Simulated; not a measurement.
Someone proposes this structure and relaxes it. C3H12Si2 (intended: SMILES CCC([SiH3])[SiH3]), flat 2D drawing with 0.05 A of noise.

```xyz
17

C      2.3067     0.4431    -0.0053
C      0.5130     0.0507    -0.0151
C     -1.2252    -0.2783     0.1146
Si    -1.3320     1.4171    -0.0627
Si    -0.8111    -1.8023    -0.0112
H      2.4446    -0.6906     0.0144
H      1.9807     1.4699    -0.0348
H      3.3941     0.6880     0.0618
H      0.8883    -0.9088    -0.0375
H      0.5795     1.1989    -0.0608
H     -2.1761    -0.3863    -0.0510
H     -2.8297     1.2623    -0.0200
H      0.0087     1.8690     0.0805
H     -1.6245     2.8957    -0.0158
H     -2.2653    -2.1393     0.0743
H      0.6662    -1.8236     0.0101
H     -0.5178    -3.2655    -0.0416
```
Charge 0, spin multiplicity 1.

Method: PBE0/def2-TZVP, restricted.

After 43 energy evaluations the energy has fallen by 537.4 kcal/mol and the intended bonds are there. The end point (C1): minimum.

Final geometry:
```xyz
17

C      2.1900    -0.0598     0.0457
C      0.9045     0.6317    -0.3811
C     -0.3464     0.1657     0.3845
Si    -1.8516     1.1953    -0.0755
Si    -0.7278    -1.6646     0.1603
H      2.1543    -1.1360    -0.1435
H      3.0492     0.3415    -0.4970
H      2.3743     0.0797     1.1145
H      0.7489     0.4753    -1.4549
H      1.0242     1.7137    -0.2524
H     -0.1950     0.3243     1.4619
H     -2.9860     0.9192     0.8456
H     -1.5187     2.6459    -0.0053
H     -2.2865     0.8882    -1.4666
H     -2.1056    -1.9652     0.6373
H      0.2121    -2.5409     0.9112
H     -0.6398    -2.0139    -1.2845
```

Bonds are judged by distance (1.2 times the sum of covalent radii, 1.32 for bridging hydrogen, 1.5 where pieces are held stiffly; atoms across a flat four-ring of two O, N, S or halogen bridges, and doubly bridged s-block atoms, are not joined).
